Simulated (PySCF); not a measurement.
C3H4O2SSi.
Atom-mapped SMILES: `[O:1]=[CH:2][Si@@H:3]1[CH2:4][C:5](=[S:6])[O:7]1` (hydrogens: H8 on C2; H9 on Si3; H10, H11 on C4)

Computed by this run: PySCF 2.14.0, PBE0-D3(BJ)/def2-SVP geometry optimisation, gas phase; density fitting, grid level 1; the optimiser is geomeTRIC in internal coordinates, started from a GFN2-xTB structure with every atom displaced at random (about 0.01 Å).

Step 0: E = -25956.0447 eV
```
atom  x, y, z in Å  |  force x, y, z in eV/Å
O1     -3.1320   -0.4119   -0.3685   -2.473  -0.037  -1.497
C2     -2.1107   -0.3828    0.2135    1.998   0.199   0.891
Si3    -0.5635    0.5284   -0.4298    1.454  -1.039   0.285
C4      1.1248   -0.4642   -0.5583   -2.243  -0.403   0.482
C5      1.4697    0.3398    0.6386    0.139   0.617   0.709
S6      2.8184    0.4060    1.5091    0.449  -0.111   0.154
O7      0.3785    1.0888    0.8984   -0.173   0.310   0.488
H8     -1.9989   -0.9097    1.1801    0.176  -0.297   0.607
H9     -0.7686    1.6082   -1.3533   -0.410   0.639  -0.747
H10     1.7374   -0.2890   -1.3989    1.037   0.248  -1.347
H11     1.0830   -1.5394   -0.3466    0.045  -0.127  -0.025
```

**Question.** Estimate the geometry and energy of step 1. (The exact step hangs on the optimiser's Hessian estimate; all steps are aligned on step 0, rigid shifts and turns removed.)

**Answer.** E = -25956.2565 eV, largest force 0.483 eV/Å
```
atom  x, y, z in Å  |  force x, y, z in eV/Å
O1     -3.1152   -0.4451   -0.4225    0.444   0.053   0.182
C2     -2.0836   -0.3832    0.2068   -0.358  -0.066  -0.104
Si3    -0.5258    0.5474   -0.4205    0.214  -0.131   0.147
C4      1.0758   -0.4604   -0.5416    0.036   0.289  -0.386
C5      1.4804    0.3620    0.6817   -0.012  -0.144  -0.119
S6      2.8621    0.3471    1.5122    0.002   0.033   0.057
O7      0.4019    1.1365    0.9363   -0.075   0.078  -0.054
H8     -1.9822   -0.9081    1.1988   -0.036   0.006  -0.033
H9     -0.8537    1.6064   -1.4064    0.003  -0.020  -0.016
H10     1.7343   -0.2887   -1.4195   -0.187  -0.052   0.301
H11     1.0440   -1.5396   -0.3409   -0.029  -0.047   0.024
```

The energy changes by -0.2119 eV. The first-order estimate −F·Δx gives -0.4542 eV and the mean of the old and new forces, exact on a quadratic surface, -0.2129 eV. The step makes an angle of 62° with the force vector and moves no atom by more than 0.100 Å.

What follows is the cost of the whole optimisation. The run took 85 s of wall time on one thread, Arm Neoverse V1 (aarch64), shared host with 32 logical CPUs at a one-minute load of 34, and the process peaked at 0.53 GiB of memory.
